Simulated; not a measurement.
Program: an electronic-structure code.

input.yaml

```yaml
crystal:
  periodic: [false, false, false]
  atoms:
    - { symbol: Sn, position_ang: [0.307641, -0.041356, 0.217704] }
    - { symbol: H, position_ang: [0.267654, 0.046384, 1.9221] }
    - { symbol: H, position_ang: [1.901324, 0.046454, -0.387879] }
    - { symbol: Cl, position_ang: [-0.816402, 1.876206, -0.577178] }
    - { symbol: H, position_ang: [-0.556316, -1.380888, -0.393347] }
basis:
  gaussian: { orbitals: def2-SVP }
hamiltonian:
  xc: pbe0
  dispersion: d4
neb:
  order_check: false
  images: 0
  f_tol: 0.03
  max_iterations: 8
  initial_path: linear
  final_atoms:
    - { symbol: Sn, position_ang: [-0.67470323, -0.02381829, -0.51662655] }
    - { symbol: H, position_ang: [2.54143554, -0.02871602, 2.30802516] }
    - { symbol: H, position_ang: [2.90102256, -0.0115894, 1.63734245] }
    - { symbol: Cl, position_ang: [-1.90224959, 1.84158135, -1.38003187] }
    - { symbol: H, position_ang: [-1.76160428, -1.23065764, -1.26730918] }
```

Run as:

```bash
$ dft run input.yaml --threads 1 --pin off --max-ram 2048MiB --backend cpu --events-out ev --progress --plain --runs-dir out
```

Task: What does the program answer?

Result: The input was rejected before any iteration.

```
Error: invalid value for `neb.images`: must be ≥ 1; got 0
```

Timing: the PBE0-D4/def2-SVP path search behind this (5 atoms in its input) lasted 0.03 s of wall time on one thread of Arm Neoverse N1. The host was shared, so the time is rough. The program was a development build.
